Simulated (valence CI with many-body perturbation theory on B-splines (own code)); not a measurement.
## Level structure of Hs V

Computed by relativistic CI+MBPT: four valence electrons over a frozen Dirac-Fock core [Rn] 5f14, radial functions for each j: 7 s, 7 p, 8 d, 6 f, 4 g, 1 h, with the one-electron correlation potential Σ1 (screened to all orders), the two-electron term Σ2, the three-electron term Σ3, Breit, model QED; selected single and double excitations, second order for the rest (own B-spline code, finite nucleus).

No measured levels were compared; by estimate terms of the open shell hold to 2 to 4 % of their energy, and close levels can change places; different configurations can be misplaced against each other by 1,000 to 8,000 cm⁻¹. Among the levels kept, up to 330 cm⁻¹ of a level comes from second order outside the variational space, and about a tenth of that is noise between levels of different J, which matters for small intervals.

Levels 136 to 180 of 209, with energies above the lowest level, (6d3/2^4) J=0. "Leading %" is the weight of the configuration and term that name the level; weights of strongly mixed levels are sums over their largest components and can fall short. In the jj column 3d3/2^4 stands for four electrons in 3d with j = 3/2. Lifetimes count E1, E2, E3, M1 and M2 decay at the calculated energies, and are blank where another channel may lead or the interval is too uncertain; long ones can be off by a factor of two.

```tsv
No.	Configuration	Term	J	E (eV)	Leading %	g	Lifetime	Second component	Leading jj
136	6d2.7s.7p	5D°	4	20.113	22	1.286	400 ps	14 % 6d3.7p 3F°	6d5/2^3 7p1/2 (45 %)
137	6d3.7p	5D°	0	20.130	40		154 ps	36 % 6d3.7p 3P°	6d3/2^2 6d5/2 7p3/2 (85 %)
138	6d3.7p	3D°	3	20.244	9	1.219	225 ps	8 % 6d3.7p 5P°	6d3/2^2 6d5/2 7p3/2 (46 %)
139	6d3.7p	3D°	2	20.327	18	1.196	185 ps	11 % 6d3.7p 5D°	6d3/2^2 6d5/2 7p3/2 (64 %)
140	6d3.7p	3D°	3	20.348	15	1.211	192 ps	13 % 6d3.7p 3G°	6d3/2^2 6d5/2 7p3/2 (53 %)
141	6d3.7p	1P°	1	20.411	10	1.177	223 ps	9 % 6d3.7p 3P°	6d3/2^2 6d5/2 7p3/2 (52 %)
142	6d2.7s.7p	5D°	2	20.431	16	1.148	255 ps	5 % 6d3.7p 3D°	6d3/2 6d5/2 7s 7p1/2 (41 %)
143	6d3.7p	3H°	5	20.432	45	1.149	300 ps	19 % 6d3.7p 5F°	6d3/2^2 6d5/2 7p3/2 (46 %)
144	6d3.7p	5G°	5	20.659	30	1.173	253 ps	15 % 6d3.7p 1H°	6d5/2^3 7p1/2 (23 %)
145	6d3.7p	3H°	6	20.662	43	1.181	234 ps	31 % 6d3.7p 5G°	6d3/2^2 6d5/2 7p3/2 (83 %)
146	6d3.7p	3F°	4	20.670	22	1.047	266 ps	19 % 6d2.7s.7p 3H°	6d3/2^2 6d5/2 7p3/2 (48 %)
147	6d3.7p	3F°	2	20.694	19	1.014	270 ps	8 % 6d3.7p 3P°	6d3/2^2 6d5/2 7p3/2 (32 %)
148	6d3.7p	3F°	3	20.754	37	1.150	157 ps	16 % 6d3.7p 5D°	6d3/2^2 6d5/2 7p3/2 (65 %)
149	6d3.7p	3D°	2	20.758	22	1.228	170 ps	14 % 6d3.7p 1D°	6d3/2^2 6d5/2 7p3/2 (70 %)
150	6d3.7p	3G°	4	20.812	44	1.134	136 ps	14 % 6d3.7p 5F°	6d3/2^2 6d5/2 7p3/2 (82 %)
151	6d2.7s.7p	3D°	1	20.835	19	0.768	369 ps	17 % 6d3.7p 3D°	6d3/2^2 6d5/2 7p3/2 (32 %)
152	6d3.7p	3F°	2	21.024	21	1.026	203 ps	8 % 6d2.7s.7p 5F°	6d3/2^2 6d5/2 7p3/2 (42 %)
153	6d3.7p	3P°	1	21.046	23	1.325	153 ps	15 % 6d3.7p 3S°	6d3/2^2 6d5/2 7p3/2 (67 %)
154	6d3.7p	3G°	5	21.052	32	1.094	129 ps	26 % 6d3.7p 1H°	6d3/2^2 6d5/2 7p3/2 (89 %)
155	6d2.7s.7p	3H°	4	21.063	27	0.985	203 ps	12 % 6d3.7p 3H°	6d3/2 6d5/2 7s 7p1/2 (43 %)
156	6d3.7p	3G°	3	21.077	27	0.998	200 ps	21 % 6d3.7p 1F°	6d3/2^2 6d5/2 7p3/2 (68 %)
157	6d2.7s.7p	3F°	2	21.355	22	0.945	333 ps	21 % 6d3.7p 3F°	6d5/2^3 7p1/2 (28 %)
158	6d2.7s.7p	3G°	3	21.392	26	1.004	295 ps	11 % 6d2.7s.7p 3F°	6d3/2 6d5/2 7s 7p1/2 (51 %)
159	6d3.7p	3D°	1	21.432	37	0.889	321 ps	19 % 6d3.7p 3P°	6d5/2^3 7p1/2 (34 %)
160	6d2.7s.7p	5D°	1	21.720	34	1.076	255 ps	9 % 6d2.7s.7p 3P°	6d3/2^2 7s 7p3/2 (63 %)
161	6d3.7p	3D°	2	21.762	16	1.216	306 ps	12 % 6d2.7s.7p 5F°	6d3/2^2 7s 7p3/2 (37 %)
162	6d2.7s.7p	3P°	0	21.813	28		270 ps	24 % 6d2.7s.7p 5D°	6d3/2 6d5/2 7s 7p1/2 (48 %)
163	6d2.7s.7p	5F°	2	21.867	14	1.280	241 ps	13 % 6d2.7s.7p 5D°	6d3/2^2 7s 7p3/2 (36 %)
164	6d2.7s.7p	5F°	3	21.902	12	1.155	387 ps	11 % 6d3.7p 3F°	6d5/2^3 7p1/2 (25 %)
165	6d2.7s.7p	5D°	0	21.936	59		287 ps	13 % 6d2.7s.7p 3P°	6d3/2^2 7s 7p3/2 (68 %)
166	6d2.7s.7p	3F°	4	21.949	22	1.170	411 ps	17 % 6d2.7s.7p 3G°	6d5/2^2 7s 7p1/2 (44 %)
167	6d2.7s.7p	3F°	3	22.051	17	1.165	230 ps	17 % 6d2.7s.7p 5F°	6d3/2^2 7s 7p3/2 (49 %)
168	6d3.7p	5D°	4	22.072	22	1.264	182 ps	12 % 6d2.7s.7p 3F°	6d3/2^2 7s 7p3/2 (37 %)
169	6d2.7s.7p	3D°	1	22.236	33	1.013	276 ps	17 % 6d2.7s.7p 5D°	6d3/2 6d5/2 7s 7p1/2 (46 %)
170	6d3.7p	1H°	5	22.272	17	1.146	307 ps	16 % 6d3.7p 3H°	6d3/2 6d5/2^2 7p3/2 (56 %)
171	6d3.7p	5D°	4	22.442	40	1.303	244 ps	9 % 6d2.7s.7p 5G°	6d3/2 6d5/2^2 7p3/2 (36 %)
172	6d3.7p	3G°	4	22.463	31	1.131	174 ps	21 % 6d3.7p 5F°	6d3/2 6d5/2^2 7p3/2 (75 %)
173	6d3.7p	3D°	3	22.471	28	1.253	134 ps	20 % 6d3.7p 5P°	6d3/2^2 6d5/2 7p3/2 (48 %)
174	6d3.7p	3F°	3	22.491	27	1.142	218 ps	16 % 6d3.7p 3G°	6d3/2 6d5/2^2 7p3/2 (70 %)
175	6d3.7p	3F°	2	22.554	38	1.083	202 ps	11 % 6d3.7p 3D°	6d3/2 6d5/2^2 7p3/2 (69 %)
176	6d3.7p	3P°	2	22.570	22	1.422	166 ps	11 % 6d3.7p 5P°	6d3/2^2 6d5/2 7p3/2 (34 %)
177	6d2.7s.7p	3H°	5	22.599	22	1.139	289 ps	12 % 6d3.7p 3G°	6d3/2 6d5/2^2 7p3/2 (35 %)
178	6d3.7p	5G°	6	22.622	45	1.169	242 ps	30 % 6d3.7p 3I°	6d3/2 6d5/2^2 7p3/2 (78 %)
179	6d3.7p	3P°	1	22.693	33	1.484	258 ps	12 % 6d3.7p 3S°	6d3/2 6d5/2^2 7p3/2 (57 %)
180	6d3.7p	5S°	2	22.771	16	1.303	192 ps	12 % 6d3.7p 3P°	6d3/2 6d5/2^2 7p3/2 (46 %)
```

Where two levels of one J and parity lie close, their mixing, g and order are uncertain.

The calculation behind this needed 12 min (wall time) on one thread of Arm Neoverse N1. The host was shared with other jobs, which can slow a run.
